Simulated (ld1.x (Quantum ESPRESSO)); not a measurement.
**Scattering properties, RRKJ potential for Hf (Z = 72)**

- Element: Hf
- Generator: ld1.x (Quantum ESPRESSO) 7.5
- Type: norm-conserving RRKJ (Kleinman–Bylander form)
- Functional: PBEsol
- Relativity: scalar-relativistic
- Frozen core: [Kr] 4d10 4f14
- Valence charge: 12
- Reference configuration: 5s2 5p6 5d3 6s1 6p0
- Partial waves: 5p (bound): rc 1.90 bohr; 5d (bound): rc 2.50 bohr; 5s (bound): rc 1.75 bohr
- Local potential: the s channel
- Core correction: Bessel-smoothed model core inside 1.60 bohr

Occupied shells without a wave of their own: 6s. They enter only through the test configuration that unscreens the potential, and ld1.x also counts them in the model core charge.

The phase is arctan(r·u′/u) with u = r·R(r), unwrapped; energies in Ry, scanned from -7 to 5 Ry. A pole is an energy at which the radial function vanishes at the test radius. The pseudo phase is shifted by a multiple of π to meet the all-electron one at the reference energy, and phase errors are pseudo minus all-electron; the curves can meet again beyond the range given. Levels narrower than the energy grid can be missing from the lists of poles.

**Question.** For each channel, where are the poles, and over which energies does the pseudopotential scatter like the atom?

**Answer.**

| channel | radius (bohr) | reference energy (Ry) | poles, all-electron | poles, pseudo | unbroken range about the reference energy with phases within 0.05 rad | phase error 1 Ry above the reference energy (rad) |
| --- | --- | --- | --- | --- | --- | --- |
| s | 2.70 | -4.82 | -4.79, 2.48 | -4.79, 1.52 | below -1.2 | -0.001 |
| p | 2.70 | -2.52 | -2.40, 4.11 | -2.40, 3.97 | below 0.7 | -0.001 |
| d | 2.70 | -0.15 | 0.65 | 0.66 | below 2.8 | +0.002 |

The potential misses its own reference levels by up to 0.9 eV. ld1.x takes every shell without a wave as core, so the model core holds the 6s electrons as well and exchange and correlation see them twice. This cancels in the reference configuration, but the file is broken for other ones, and its errors say nothing about a proper core correction.

Phases in the d channel:

```json
{"E (Ry)": "-7.00", "all-electron": "1.429", "pseudo": "1.429"}
{"E (Ry)": "-6.48", "all-electron": "1.423", "pseudo": "1.423"}
{"E (Ry)": "-5.96", "all-electron": "1.417", "pseudo": "1.417"}
{"E (Ry)": "-5.44", "all-electron": "1.409", "pseudo": "1.409"}
{"E (Ry)": "-4.92", "all-electron": "1.401", "pseudo": "1.401"}
{"E (Ry)": "-4.40", "all-electron": "1.390", "pseudo": "1.390"}
{"E (Ry)": "-3.88", "all-electron": "1.378", "pseudo": "1.378"}
{"E (Ry)": "-3.36", "all-electron": "1.362", "pseudo": "1.362"}
{"E (Ry)": "-2.84", "all-electron": "1.341", "pseudo": "1.341"}
{"E (Ry)": "-2.32", "all-electron": "1.312", "pseudo": "1.312"}
{"E (Ry)": "-1.80", "all-electron": "1.268", "pseudo": "1.268"}
{"E (Ry)": "-1.28", "all-electron": "1.187", "pseudo": "1.187"}
{"E (Ry)": "-0.76", "all-electron": "0.973", "pseudo": "0.973"}
{"E (Ry)": "-0.24", "all-electron": "-0.264", "pseudo": "-0.264"}
{"E (Ry)": "0.28", "all-electron": "-1.397", "pseudo": "-1.397"}
{"E (Ry)": "0.80", "all-electron": "-1.613", "pseudo": "-1.611"}
{"E (Ry)": "1.32", "all-electron": "-1.724", "pseudo": "-1.721"}
{"E (Ry)": "1.84", "all-electron": "-1.831", "pseudo": "-1.823"}
{"E (Ry)": "2.36", "all-electron": "-1.992", "pseudo": "-1.973"}
{"E (Ry)": "2.88", "all-electron": "-2.376", "pseudo": "-2.309"}
{"E (Ry)": "3.40", "all-electron": "-3.450", "pseudo": "-3.285"}
{"E (Ry)": "3.92", "all-electron": "-4.198", "pseudo": "-4.134"}
{"E (Ry)": "4.44", "all-electron": "-4.440", "pseudo": "-4.412"}
{"E (Ry)": "4.96", "all-electron": "-4.550", "pseudo": "-4.533"}
```

Cost: the run behind this took 2.7 s of wall time on one thread (processor not recorded).
